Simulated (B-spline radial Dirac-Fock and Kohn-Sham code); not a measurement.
# The N5-O23O23 Auger spectrum of Rf²⁺

System: Rf²⁺, configuration 1s2 2s2 2p6 3s2 3p6 3d10 4s2 4p6 4d10 4f14 5s2 5p6 5d10 5f14 6s2 6p6 7s2 (predicted ground configuration).

These are calculated numbers from a radial B-spline solver; the model is ΔSCF Dirac-Fock with Breit, self-energy and vacuum polarisation, finite nucleus, configuration average. The two-hole levels come from diagonalising the Coulomb interaction among the jj configurations; intensities are independent-particle Coulomb rates. Kinetic energies are from the vacuum level. Correlation energy is missing from these numbers.

```tsv
kinetic energy (eV)	J	leading jj holes (weight)	leading LS term (weight)	intensity (%)
201.2	0	O2O2 (1.00)	³P0 (0.64)	8.7
327.8	2	O2O3 (1.00)	¹D2 (0.68)	67.8
331.1	1	O2O3 (1.00)	³P1 (1.00)	3.2
448.3	0	O3O3 (1.00)	¹S0 (0.64)	2.2
454.9	2	O3O3 (1.00)	³P2 (0.68)	18.1
```

The strongest line, by its leading LS label ¹D2, lies at 327.8 eV. The mean weight of the leading component is 1.00 in jj and 0.73 in LS coupling, so jj labels describe these levels better.

Run: 64 s of CPU time on 1 thread of Neoverse-V1 (shared host), peak memory 0.68 GiB.
